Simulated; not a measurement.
A set of 12 reactions (ligand exchange), with CCSD(T)/CBS values in kJ/mol:

```tsv
reaction	ΔE
`C=NB(C)[SiH3]` + `O[SiH]` → `[SiH]O[SiH3]` + `C=NBC`	-100.9
`N#[C][Sn]([Cl])([Cl])[Cl]` + HBr → `[Cl][Sn]([Cl])([Cl])[Br]` + `C#N`	-95.5
`CO[SiH2]S[SiH3]` + `[NH2][AlH][SeH]` → `[SiH3][NH][AlH][SeH]` + `CO[SiH2]S`	14.3
`O=C[SiH2][SiH3]` + NH₃ → `N[SiH2]C=O` + SiH₄	-47.9
`[SiH3]CC[SiH2]Cl` + `C[SiH](S)Cl` → `C[SiH](Cl)S[SiH2]Cl` + `CC[SiH3]`	-72.6
`O[SiH]([AlH2])S` + CH₃OH → `CO[SiH](O)S` + `[AlH3]`	-107.3
`[AlH2][O][AlH2]` + `N[SiH2]S` → `N[SiH2][S][AlH2]` + `[OH][AlH2]`	30.7
`O[SiH]([AlH2])S` + PH₃ → `O[SiH](P)S` + `[AlH3]`	-18.0
`[NH2][Cd][F]` + H₂S → `[NH2][Cd][SH]` + H–F	-55.8
`C#[C][Ge]([F])([F])[O]C` + H–F → `C#[C][Ge]([F])([F])[F]` + CH₃OH	-10.6
`[CH3][AlH][Te][SiH3]` + `B[SeH]` → `B[Se][AlH][CH3]` + `[SiH3][TeH]`	4.7
`BN(C)[SiH3]` + `OB(O)Br` → `OB(Br)O[SiH3]` + `BNC`	-55.8
```

Computed with an electronic-structure code on PBE0-D4/def2-TZVP structures; ΔE is electronic, products minus reactants. CCSD(T)/CBS is the MP2 limit (def2-TZVPP, def2-QZVPP) plus CCSD(T) − MP2 in def2-TZVPP, frozen cores. This one scheme is used for every species. Functionals use def2-TZVPP. B3LYP here is the variant with VWN-RPA as its local correlation; programs differ in this. Elements past krypton have def2 core potentials. For Br, Cd, Ge, Se, Sn, Te outer-core shells are correlated without core-valence functions, which leaves a few kJ/mol of doubt a bond. Scalar relativity is left out up to krypton. Each species was taken in one conformer, which may not be the lowest. Close contacts that the SMILES don't draw, and that count in the energies: S···Al 2.49 Å in `O[SiH]([AlH2])S`; H···Al 1.94 Å in `B[Se][AlH][CH3]`.

Problem. Give the mean, mean absolute and largest difference (level minus CCSD(T)/CBS, kJ/mol) for: PBE-D4, PBE0-D4, ωB97X-V, B2PLYP, PBE, r2SCAN, B3LYP, SCS-MP2/def2-TZVPP, CCSD/def2-TZVPP, CCSD(T)/def2-TZVPP, HF/def2-QZVPP, MP2/def2-QZVPP, SCS-MP2/def2-QZVPP, MP2/CBS(def2). (An estimate is asked.)

Solution. Computed: 
```json
{"level": "PBE-D4", "mean": "8.1", "mean absolute": "11.9", "largest": "36.5"}
{"level": "PBE0-D4", "mean": "4.1", "mean absolute": "7.6", "largest": "23.2"}
{"level": "ωB97X-V", "mean": "0.8", "mean absolute": "3.0", "largest": "12.6"}
{"level": "B2PLYP", "mean": "-0.6", "mean absolute": "4.8", "largest": "-9.8"}
{"level": "PBE", "mean": "7.9", "mean absolute": "11.9", "largest": "37.4"}
{"level": "r2SCAN", "mean": "2.2", "mean absolute": "6.2", "largest": "13.3"}
{"level": "B3LYP", "mean": "0.5", "mean absolute": "5.8", "largest": "15.4"}
{"level": "SCS-MP2/def2-TZVPP", "mean": "-1.9", "mean absolute": "6.2", "largest": "-12.6"}
{"level": "CCSD/def2-TZVPP", "mean": "0.3", "mean absolute": "4.9", "largest": "11.1"}
{"level": "CCSD(T)/def2-TZVPP", "mean": "1.7", "mean absolute": "3.1", "largest": "12.7"}
{"level": "HF/def2-QZVPP", "mean": "-9.6", "mean absolute": "19.1", "largest": "-44.0"}
{"level": "MP2/def2-QZVPP", "mean": "-2.7", "mean absolute": "3.7", "largest": "-8.1"}
{"level": "SCS-MP2/def2-QZVPP", "mean": "-2.9", "mean absolute": "5.7", "largest": "-13.1"}
{"level": "MP2/CBS(def2)", "mean": "-3.3", "mean absolute": "4.9", "largest": "-10.1"}
```

The largest T1 diagnostic in the set is 0.016, for `O[SiH]` (customary mark 0.02).

CCSD(T)/CBS is a level of theory with its own doubt, and the functionals carry their triple-zeta basis error, so these figures describe this set and don't rank the functionals.

Wall times of runs on species here (2 to 14 atoms): PBE-D4/def2-TZVPP single point (44 runs), 0.2 to 10 s each on 2 to 4 threads, plus one NVIDIA H100 GPU for 3 of the runs; PBE0-D4/def2-TZVPP single point (44 runs), 0.15 to 20 s each on 2 to 4 threads, plus one NVIDIA H100 GPU for 3 of the runs; CCSD(T)/def2-QZVPP single point (13 runs), 0.75 s to 3.2 min each on 2 to 4 threads, plus one NVIDIA H100 GPU for one of the runs; MP2/def2-QZVPP single point (31 runs), 4.3 to 41 s each on 2 to 4 threads, plus one NVIDIA H100 GPU for 4 of the runs; CCSD(T)/def2-TZVPP single point (44 runs), 0.25 s to 11 min each on 2 to 4 threads, plus one NVIDIA H100 GPU for 5 of the runs; PBE0-D4/def2-TZVP vibrational analysis (37 runs), 1.2 s to 3.8 min each on 2 to 4 threads, plus one NVIDIA H100 GPU for 3 of the runs. They ran on various AMD EPYC, Arm Neoverse and Intel Xeon processors (where recorded). Some hosts and some GPUs were shared with other jobs. The program was a development build.
